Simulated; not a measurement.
Born–Oppenheimer molecular dynamics of C2H2SSi (6 atoms, charge 0, multiplicity 1). It starts at the highest image of a converged band. Of that band: Neighbouring images differ by up to 1.7 eV, so the band resolves the path poorly. A vibrational analysis at the climbing image gives one clearly imaginary mode, 918i cm⁻¹: a first-order saddle point.

All numbers below come from an electronic-structure code, UKS B3LYP-D4/def2-mTZVP.

* ensemble: NVE (velocity Verlet)
* time step: 0.5 fs
* steps asked: 200
* starting velocities drawn for: 100 K
* seed: 8993

First frame:

```xyz
6
Properties=species:S:1:pos:R:3
C -1.210 0.981 0.199
Si 0.486 0.404 0.211
C 0.633 -1.457 0.192
S 1.405 -2.767 0.522
H -0.013 0.769 -1.216
H -1.301 2.070 0.092
```

Problem. What does the run give?

Solution. All steps were run.

```yaml
steps_done: 200
time_covered: 100 fs
mean_temperature_over_the_second_half: 933 K
spread_of_the_potential_energy_over_the_second_half: 31.3 meV per atom
mean_potential_energy_of_the_second_half_above_the_start: -71.8 meV per atom
```

The conserved energy stayed within 0.042 meV per atom of its start (net change 0.0048 meV per atom), so the integration is sound. The system heated up, since it started high on the potential surface and ran downhill. A run of 0.1 ps of so small a system gives no equilibrium averages.

Problem. What happens to the structure?

Solution. The step under study would form Si2–H5 and break C1–H5. These pairs go: Si2–H5 1.56 → 1.54 Å, C1–H5 1.86 → 2.97 Å. In the last frame they stand as after the step (other bonds may differ from the relaxed reactants and products). It ends as one piece, C2H2SSi. Pairs count as bonded within 1.25 times the sum of covalent radii (0.12 Å more for H–H). This is one draw of velocities; another would differ in detail.

Problem. How do temperature and energy run in time?

Solution. 
```csv
time (fs),T (K),potential energy less start (eV),conserved less start (meV/atom)
0.0,100,0.000,0.00
8.0,62,0.020,0.01
16.0,150,-0.026,0.01
24.0,632,-0.275,0.02
32.0,1242,-0.591,-0.03
40.0,1098,-0.516,0.01
48.0,1273,-0.607,-0.01
56.0,1178,-0.557,0.01
64.0,961,-0.445,0.01
72.0,494,-0.203,0.02
80.0,448,-0.180,0.02
88.0,878,-0.402,0.02
96.0,1465,-0.706,0.00
```

Run time: 6.8 min on 2 threads of Intel(R) Xeon(R) Platinum 8488C (Sapphire Rapids) (shared host), peak memory 0.26 GiB.
